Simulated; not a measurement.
# FH3S3Si: structure from calculated spectroscopic constants

These gas-phase data were calculated for one isomer of FH3S3Si at PBE0-D4/def2-SVP (harmonic, unscaled wavenumbers; equilibrium rotational constants with average atomic masses):

| Property | Result |
| --- | --- |
| rotational constants | 1.738, 1.737, 1.245 GHz |
| all wavenumbers above 1500 cm⁻¹ | 2702, 2702, 2701 |

Candidates:

(1) `F[Si](S)(S)S`, a singlet
(2) `F[Si@H](S)SS`, a singlet

Question: Which candidate do the data belong to?

Answer: Candidate (1). No mode falls between 2000 and 2380 cm⁻¹, where the Si–H stretch of (2) would stand.

The same quantities for all candidates:

```tsv
	rotational constants (GHz)	wavenumbers above 1500 cm⁻¹	E above the lowest, PBE0-D4/def2-SVP (kcal/mol)
(1)	1.738, 1.737, 1.245	2702, 2702, 2701	0.0
(2)	4.03, 1.041, 0.8892	2709, 2685, 2282	28.5
```

Harmonic stretches to hydrogen usually lie a few per cent above observed fundamentals. Each candidate is one conformer. Programs: an electronic-structure code.

Timing: 4 timed runs behind this (inputs of 8 atoms) took 16 to 83 s of wall time each, on 2 threads of Arm Neoverse V1. The hosts were shared, so the times are rough. The program was a development build.
